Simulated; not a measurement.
Computed order of ionisation of protactinium. At each step one electron was removed from each of the four highest sub-shells of the ion before, moves of one valence electron (up to charge 6) and the configuration listed by NIST were tried, and the lowest configuration was kept. Calculated with a radial shooting solver on a logarithmic mesh with Libxc functionals: Dirac Kohn-Sham, PBE, spin-unpolarised, spherical densities, finite nucleus; Fermi nuclear charge, rms radius of each element as measured or else 0.836 A^(1/3) + 0.57 fm. Sub-shells are occupied by j as written (lower j first in brackets).

species                      lowest configuration found                                               NIST configuration  margin to the next tried (eV)  IE (eV)  NIST IE (eV)       kind
Pa       [Rn] 5f(5/2: 2, 7/2: 0) 6d(3/2: 1, 5/2: 0) 7s2                                                             same                          0.797    5.635           5.9  semi-emp.
Pa+                         [Rn] 5f(5/2: 2, 7/2: 0) 7s2                                                             same                          0.887   12.492          11.9  semi-emp.
Pa2+                        [Rn] 5f(5/2: 2, 7/2: 0) 7s1  [Rn] 5f(5/2: 2, 7/2: 0) 6d(3/2: 1, 5/2: 0) lies 0.134 eV higher                          0.106   18.333          18.6  semi-emp.
Pa3+                            [Rn] 5f(5/2: 2, 7/2: 0)                                                             same                          3.056   31.156          30.9  semi-emp.
Pa4+                            [Rn] 5f(5/2: 1, 7/2: 0)                                                             same                          6.591   45.629          44.3     theory
Pa5+                                               [Rn]                                                             same                         14.492   73.529            72     theory
Pa6+                            [Hg] 6p(1/2: 2, 3/2: 3)                                                             same                         10.482   86.199            85     theory
Pa7+                            [Hg] 6p(1/2: 2, 3/2: 2)                                                             same                         11.038   99.206            99     theory
Pa8+                            [Hg] 6p(1/2: 2, 3/2: 1)                                                             same                         11.612   112.52           111     theory
Pa9+                            [Hg] 6p(1/2: 2, 3/2: 0)                                                             same                         12.201   138.92           137     theory
Pa10+                           [Hg] 6p(1/2: 1, 3/2: 0)                                                             same                         20.429   154.07           153     theory
Pa11+                                              [Hg]                                                             same                         20.919   190.92           187     theory
Pa12+                                [Xe] 4f14 5d10 6s1                                                             same                         62.329   207.65           203     theory
Pa13+                                    [Xe] 4f14 5d10                                                             same                         65.065   292.54           292     theory

Reference values: NIST Atomic Spectra Database (exp. = measured, semi-emp. = semi-empirical, theory = theoretical value adopted there). Spin polarisation and multiplet splitting are left out, so open shells lie too high by an amount that depends on their filling.

Beside tabulated values, note that spin-unpolarised runs miss the spin-polarisation part of the exchange energy of open shells.

Timing: 15 timed runs behind this took 0.16 to 4.8 s of wall time each (median 0.19 s), on one thread (processor not recorded).
